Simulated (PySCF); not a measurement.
# Excitation energies in several basis sets

Species: C2H5N3Si.
InChI=1S/C2H5N3Si/c6-5-1-3-4-2-5/h1-2H,6H3

TDDFT with PBE0 (PySCF), vertical singlets, core orbitals frozen in the response, spherical d and f functions. Geometry: PBE0-D3(BJ)/def2-SVP; no solvent, vibrations or thermal averaging.

| basis | functions | diffuse | S1 (eV) | S2 (eV) | S3 (eV) | S4 (eV) | S5 (eV) | LUMO (eV) | α (au) |
| --- | --- | --- | --- | --- | --- | --- | --- | --- | --- |
| 6-31G* | 98 | no | 5.76 | 6.30 | 6.41 | 6.69 | 7.03 | -0.05 | 54.7 |
| def2-SVP | 113 | no | 5.54 | 6.37 | 6.48 | 6.62 | 6.97 | -0.12 | 57.8 |
| 6-31+G* | 122 | yes | 5.73 | 6.11 | 6.20 | 6.51 | 6.73 | -0.56 | 64.1 |
| def2-SVPD | 164 | yes | 5.60 | 6.19 | 6.28 | 6.37 | 6.82 | -0.42 | 67.5 |
| aug-cc-pVDZ | 187 | yes | 5.70 | 6.12 | 6.17 | 6.32 | 6.59 | -0.57 | 69.8 |
| def2-TZVP | 222 | no | 5.70 | 6.27 | 6.32 | 6.40 | 6.79 | -0.39 | 65.5 |
| def2-TZVPD | 273 | yes | 5.67 | 6.14 | 6.19 | 6.31 | 6.69 | -0.56 | 69.2 |

Question: How much do these states and the polarisability depend on the basis?

Answer: States are compared by their number. Against the largest diffuse basis here (def2-TZVPD, itself not a converged limit), sets without diffuse functions differ by up to 0.13 eV in S1 and 0.34 eV in S5; the smaller diffuse sets differ by up to 0.07 and 0.12 eV. State by state, the largest deviation of a set without diffuse functions is S1 0.13, S2 0.23, S3 0.29, S4 0.39, S5 0.34 eV. The same number needn't mean the same state in each row. Against def2-TZVPD the polarisability deviates by -21% in 6-31G*, -17% in def2-SVP, -7% in 6-31+G*, -2% in def2-SVPD, +1% in aug-cc-pVDZ, -5% in def2-TZVP. A single + in a Pople set puts diffuse functions on heavy atoms only.

Wall times with 11 atoms in the input: TDDFT PBE0/6-31G*, 5.8 s; TDDFT PBE0/def2-SVP, 7.1 s; TDDFT PBE0/6-31+G*, 8.7 s; TDDFT PBE0/aug-cc-pVDZ, 15 s; TDDFT PBE0/def2-TZVP, 19 s; TDDFT PBE0/def2-TZVPD, 27 s; TDDFT PBE0/def2-SVPD, 32 s. They ran on one thread of Intel Xeon 6975P-C. The times give a sense of scale, and aren't a controlled comparison. The hosts were shared with other jobs.
